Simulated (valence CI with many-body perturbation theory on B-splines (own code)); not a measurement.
# Energy levels of Mt XXVII

Level of theory: configuration interaction combined with many-body perturbation theory (CI+MBPT): five valence electrons over a frozen Dirac-Fock core [Xe] 4f14 5d10, a basis of 7 s, 7 p, 7 d, 7 f, 4 g, 2 h functions for each j, with the one-electron correlation potential Σ1 (screened to all orders), the two-electron term Σ2, the three-electron term Σ3, Breit, model QED; selected single and double excitations, second order for the rest, scaled by the run's own slope (own B-spline code, finite nucleus).

The last digits are not significant, and no measured levels were compared; by estimate large intervals hold to a few tenths of a per cent, small ones and those within an open d or f shell to about a per cent. Among the levels kept, up to 970 cm⁻¹ of a level comes from second order outside the variational space, and about a tenth of that is noise between levels of different J, which matters for small intervals. The start configuration was taken from a lighter ion of the sequence.

Levels 181 to 205 of 205, with energies above the lowest level, (5f5/2^3 6s^2) J=9/2. "Leading %" is the weight of the configuration and term that name the level; weights of strongly mixed levels are sums over their largest components and can fall short. In the jj column 3d3/2^4 stands for four electrons in 3d with j = 3/2. Lifetimes count E1, E2, E3, M1 and M2 decay at the calculated energies, and are blank where another channel may lead or the interval is too uncertain; long ones can be off by a factor of two.

```
No.  Configuration  Term     J  E (cm⁻¹)  Leading %  Lifetime                 Leading jj      g
181            5f5   6P°   7/2    189530         32   3.53 μs     5f5/2^3 5f7/2^2 (46 %)  1.387
182            5f5   2M°  17/2    189820         49   8.85 μs     5f5/2^3 5f7/2^2 (96 %)  1.005
183            5f5   4I°  13/2    190720         29   23.9 μs     5f5/2^3 5f7/2^2 (93 %)  1.042
184        5f3 6s2   2H°  11/2    191160         50   22.2 μs        5f7/2^3 6s^2 (88 %)  1.112
185         5f4 6s    4G   9/2    191540         31   7.67 μs    5f5/2 5f7/2^3 6s (66 %)  1.096
186         5f4 6s    4D   3/2    191610         42   2.13 μs  5f5/2^2 5f7/2^2 6s (77 %)  1.345
187            5f5   4G°   5/2    191690         33   2.95 μs     5f5/2^3 5f7/2^2 (75 %)  0.878
188        5f3 6s2   2D°   3/2    191860         44   24.9 μs        5f7/2^3 6s^2 (95 %)  1.095
189         5f4 6s    4I  15/2    191870         43   21.2 μs    5f5/2 5f7/2^3 6s (92 %)  1.044
190         5f4 6s    4L  19/2    192610         62    301 μs    5f5/2 5f7/2^3 6s (95 %)  1.113
191            5f5   2I°  11/2    192850         25   2.49 μs     5f5/2^3 5f7/2^2 (59 %)  1.065
192         5f4 6s    2G   7/2    193590         35    991 ns  5f5/2^2 5f7/2^2 6s (57 %)  1.060
193         5f4 6s    2I  11/2    193620         36   6.69 μs  5f5/2^2 5f7/2^2 6s (56 %)  1.068
194            5f5   4F°   9/2    193770         24   2.78 μs     5f5/2^3 5f7/2^2 (86 %)  1.071
195         5f4 6s    4P   5/2    194520         23   8.03 μs    5f5/2 5f7/2^3 6s (62 %)  1.231
196         5f4 6s    2G   7/2    194630         20   9.44 μs    5f5/2 5f7/2^3 6s (68 %)  1.107
197         5f4 6s    2H   9/2    195120         35   1.21 μs  5f5/2^2 5f7/2^2 6s (66 %)  1.055
198         5f4 6s    2P   1/2    195330         43   2.42 μs    5f5/2 5f7/2^3 6s (79 %)  0.442
199        5f3 6s2   2D°   5/2    195850         42   7.59 μs        5f7/2^3 6s^2 (42 %)  1.073
200         5f4 6s    2I  11/2    196580         33   8.25 μs    5f5/2 5f7/2^3 6s (48 %)  1.071
201         5f4 6s    2D   5/2    197090         28   1.80 μs  5f5/2^2 5f7/2^2 6s (73 %)  1.173
202         5f4 6s    4H  13/2    197620         35   12.1 μs    5f5/2 5f7/2^3 6s (56 %)  1.116
203            5f5   4G°   5/2    197900         35   1.51 μs     5f5/2^3 5f7/2^2 (85 %)  1.146
204            5f5   2K°  15/2    199440         37   11.1 μs     5f5/2^3 5f7/2^2 (87 %)  1.085
205         5f4 6s    4D   3/2    199670         30   4.29 μs    5f5/2 5f7/2^3 6s (80 %)  1.167
```

Where two levels of one J and parity lie close, their mixing, g and order are uncertain.

Time and hardware: the run behind this took 25 min of wall time on one thread of Intel Xeon at 2.3 GHz. The host was shared with other jobs, which can slow a run.
